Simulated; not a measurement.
`C[O][Sn]([NH2])([O]C)[O]C` + `CC(C)N` → `C[O][Sn]([NH]C(C)C)([O]C)[O]C` + NH₃  (ligand exchange at the Sn–N bond)

Calculated with an electronic-structure code (gas phase, PBE0-D4/def2-TZVP geometries, no zero-point term in ΔE). CCSD(T)/CBS adds triple-zeta CCSD(T) − MP2 to the extrapolated MP2 energy (def2 sets, frozen cores). This one scheme is used for every species. Functionals use def2-TZVPP. B3LYP here is the variant with VWN-RPA as its local correlation; programs differ in this. HSE06 is defined as in plane-wave codes. Elements past krypton have def2 core potentials. For Sn outer-core shells are correlated without core-valence functions, which leaves a few kJ/mol of doubt a bond. One conformer a species, not always the lowest.

```
             level  ΔE (kcal/mol)  difference from CCSD(T)/CBS
       LDA (SPW92)           -0.4                          1.2
            PBE-D4           -0.9                          0.7
         revPBE-D4           -1.4                          0.2
         r2SCAN-D4           -0.5                          1.1
            B97M-V           -0.5                          1.1
           PBE0-D4           -0.6                          1.0
          B3LYP-D4           -1.1                          0.5
        r2SCANh-D4           -0.4                          1.2
        r2SCAN0-D4           -0.3                          1.3
          HSE06-D4           -0.5                          1.1
          BHLYP-D4           -0.7                          0.9
      CAM-B3LYP-D4           -0.4                          1.2
           ωB97X-V           -0.4                          1.2
           ωB97M-V           -0.5                          1.1
          PBE-QIDH            0.2                          1.8
               PBE            1.4                          3.0
            revPBE            2.4                          4.0
              BLYP            2.5                          4.1
            r2SCAN            0.4                          2.0
              PBE0            1.6                          3.2
             B3LYP            2.3                          3.9
           r2SCANh            0.6                          2.2
           r2SCAN0            0.9                          2.5
             HSE06            1.6                          3.2
             BHLYP            2.4                          4.0
         CAM-B3LYP            2.0                          3.6
           LC-ωPBE            1.6                          3.2
RPA@PBE/def2-TZVPP           -1.5                          0.1
       HF/def2-SVP            2.4                          4.0
      MP2/def2-SVP           -2.0                         -0.4
     CCSD/def2-SVP           -1.1                          0.5
    MP2/def2-TZVPP           -1.8                         -0.2
SCS-MP2/def2-TZVPP           -0.8                          0.8
   CCSD/def2-TZVPP           -0.5                          1.1
CCSD(T)/def2-TZVPP           -1.4                          0.2
     HF/def2-QZVPP            3.5                          5.1
SCS-MP2/def2-QZVPP           -0.9                          0.7
      HF/CBS(def2)            3.5                          5.1
     MP2/CBS(def2)           -2.0                         -0.4
    CCSD/CBS(def2)           -0.7                          0.9
       CCSD(T)/CBS           -1.6                            0
```

Largest T1 diagnostic among the species: 0.014.

Leaving LDA and LC-ωPBE aside and taking each functional with its dispersion term where it has one, the values, not all of them listed here, spread over 2.3 kcal/mol, from BLYP-D4 to B2PLYP. LDA lies −1.8 kcal/mol from PBE without D4. The D4 term adds −3.4 kcal/mol with B3LYP and −2.2 kcal/mol with PBE0; it sums over pairs of atoms, weighted by their polarisabilities, and B3LYP, whose exchange is more repulsive, gets the larger term. In def2-TZVPP, CCSD(T) changes the Hartree–Fock value by −4.8 kcal/mol (the triples alone add −0.9 kcal/mol) and MP2 changes it by −5.2 kcal/mol.

CCSD(T)/CBS has its own doubt, a few kJ/mol and more with outer-core shells, so smaller differences from it don't rank the levels.

Wall-clock times of runs on species here (4 to 28 atoms): revPBE-D4/def2-TZVPP single point (4 runs), 0.56 to 8.5 s each on 2 to 11 threads, plus one NVIDIA H100 GPU for 2 of the runs; PBE0-D4/def2-TZVPP single point (4 runs), 0.46 to 12 s each on 2 to 11 threads, plus one NVIDIA H100 GPU for 2 of the runs; r2SCANh-D4/def2-TZVPP single point (4 runs), 1.2 to 12 s each on 2 to 11 threads, plus one NVIDIA H100 GPU for 2 of the runs; CCSD(T)/def2-SVP single point (4 runs), 0.51 to 9 s each on 2 to 11 threads, plus one NVIDIA H100 GPU for 2 of the runs; CCSD(T)/def2-QZVPP single point, 10 s on 2 threads; CCSD(T)/def2-TZVPP single point (4 runs), 1.6 s to 1.7 min each on 2 to 11 threads, plus one NVIDIA H100 GPU for 2 of the runs. They ran on AMD EPYC 7R13 or Arm Neoverse V2 (where recorded). Some hosts and some GPUs were shared, and the program was a development build.
